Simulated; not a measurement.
Cost and result up the ladder for WS2(OMe)2 (C2H6O2S2W) (13 atoms). Total charge 0; singlet. Geometry: PBE-D4/def2-SVP.

```xyz
13

C     2.052   -0.772   -2.022
C    -1.399    0.714    2.534
O     1.297   -0.400   -0.888
O    -0.521    0.313    1.504
S    -1.786   -1.560   -0.900
S    -1.094    1.822   -1.366
W    -0.439    0.035   -0.344
H     1.640   -1.700   -2.474
H     3.100   -0.954   -1.706
H     2.036    0.041   -2.780
H    -1.815    1.722    2.319
H    -0.835    0.749    3.489
H    -2.236   -0.011    2.633
```

The program on 4 threads of Arm Neoverse V1 on a shared host. Times are rough, and most runs start from the orbitals of an earlier one. No level here is sound enough to serve as a yardstick. Binding counts from free atoms at the same level (C triplet, O triplet, S triplet, W quintet, H doublet; other spins of the atoms weren't run), without zero-point energy or a counterpoise term.

In the def2 sets W takes a core potential; there is no spin–orbit coupling. Correlated methods freeze 14 core orbitals; core or outer-core shells of W are correlated, in sets that lack core-valence functions. The rows differ in basis, and correlated rows in double-zeta sets carry the largest basis error. No other spin state of charge 0 was run. Another isomer (singlet) lies 0.28 eV lower at PBE0-D4/def2-TZVP; other spin states weren't run for this one.

Correlated methods converge slowly with the basis, most of all in double-zeta sets.

| level | functions | binding energy per atom (eV) | remarks |
| --- | --- | --- | --- |
| B97M-V/def2-TZVP | 274 | 4.23 | – |
| MP2/def2-TZVP | 274 | 4.25 | test for broken spin undecided |
| CCSD(T)/def2-SVP | 154 | 3.97 | – |
| BHLYP-D4/def2-TZVP | 274 | 3.96 | – |

Task: Estimate how long each takes.

Result: BHLYP-D4/def2-TZVP 8 s; MP2/def2-TZVP 8 s; B97M-V/def2-TZVP 19 s; CCSD(T)/def2-SVP 73 s. On shared hardware such times vary by a factor of up to 3.
